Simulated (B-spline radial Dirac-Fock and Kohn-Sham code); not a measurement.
Conversion-electron coefficients: Np, 18.6 keV

Z = 93 (neptunium), transition energy 18.6 keV. Calculated with an atomic code on a B-spline grid, using a Dirac-Hartree-Slater potential of the neutral atom with a Latter tail (no hole, which puts coefficients of high multipoles low close above an edge), finite nucleus with surface currents. The K shell is not open to conversion at this energy. Subshells that would emit electrons below 1 keV are left out.

| subshell | electron energy (keV) | E2 | E5 | M1 | M3 | M5 |
| --- | --- | --- | --- | --- | --- | --- |
| M1 | 12.86 | 131 | 5.07e+06 | 119 | 1.44e+06 | 1.52e+09 |
| M2 | 13.23 | 4910 | 1.88e+09 | 15.7 | 43900 | 3.55e+07 |
| M3 | 14.17 | 5220 | 1.44e+09 | 0.830 | 1.21e+07 | 1.30e+11 |
| M4 | 14.75 | 84.2 | 2.29e+10 | 0.131 | 126000 | 1.24e+09 |
| M5 | 14.94 | 55.6 | 2.41e+10 | 0.0663 | 334000 | 1.74e+11 |
| N1 | 17.10 | 38.8 | 4.96e+06 | 32.8 | 482000 | 8.97e+08 |
| N2 | 17.27 | 1350 | 9.93e+08 | 4.31 | 17000 | 2.61e+07 |
| N3 | 17.52 | 1430 | 6.27e+08 | 0.224 | 3.49e+06 | 5.08e+10 |
| N4 | 17.78 | 24.4 | 8.73e+09 | 0.0373 | 41700 | 5.67e+08 |
| N5 | 17.83 | 15.1 | 8.99e+09 | 0.0186 | 106000 | 6.27e+10 |
| N6 | 18.19 | 0.516 | 4.79e+08 | 0.00108 | 344 | 1.19e+08 |
| N7 | 18.20 | 0.585 | 6.73e+08 | 0.000821 | 11.7 | 1.46e+09 |
| total |  | 14100 | 7.53e+10 | 185 | 1.94e+07 | 4.54e+11 |

**Question.** For a pure M5 transition, what fraction of decays emits a photon?

**Answer.** 1/(1 + α) = 2.20e-12 with the total α = 4.54e+11; the total includes the outer subshells that are not listed.
